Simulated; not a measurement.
An input meant for MgMe(SMe) (C₂H₆MgS) (charge 0, singlet).

```yaml
crystal:
  periodic: [false, false, false]
  atoms:
    - {symbol: Mg, position_ang: [0.321094, -0.814017, 0.231349]}
    - {symbol: C, position_ang: [0.514367, -1.269004, 2.269881]}
    - {symbol: H, position_ang: [-0.473109, -1.316286, 2.776246]}
    - {symbol: H, position_ang: [1.125241, -0.510775, 2.804399]}
    - {symbol: h, position_ang: [1.007994, -2.253199, 2.418494]}
    - {symbol: S, position_ang: [0.106645, -0.369120, -2.048825]}
    - {symbol: C, position_ang: [-0.545047, 1.361111, -2.083969]}
    - {symbol: H, position_ang: [-1.425791, 1.505424, -1.427012]}
    - {symbol: H, position_ang: [-0.866251, 1.564680, -3.124228]}
    - {symbol: H, position_ang: [0.234837, 2.101196, -1.816335]}
basis:
  gaussian: {orbitals: STO-3G}
hamiltonian: {xc: {name: wB97X-V}, pseudopotentials: {relativity: none}}
output: {forces: true}
```

```sh
$ dft run in.yaml --threads 4 --pin off --events-out ev --progress --plain --max-ram 3916MiB
```

Question: Predict how the program answers.

Answer: The input was rejected before any iteration. An element symbol is wrong.
```
Error: YAML parse error: error: line 8 column 16: `h` is not an element symbol (H … Og, case-exact)
 6 |     - {symbol: H, position_ang: [-0.473109, -1.316286, 2.776246]}
 7 |     - {symbol: H, position_ang: [1.125241, -0.510775, 2.804399]}
 8 |     - {symbol: h, position_ang: [1.007994, -2.253199, 2.418494]}
 9 |     - {symbol: S, position_ang: [0.106645, -0.369120, -2.048825]}
10 |     - {symbol: C, position_ang: [-0.545047, 1.361111, -2.083969]}
```

The run behind this (10 atoms in its input) lasted 0.06 s of wall time on 4 threads of Intel Xeon at 2.5 GHz. The host was shared, so the time is rough. The program was a development build.
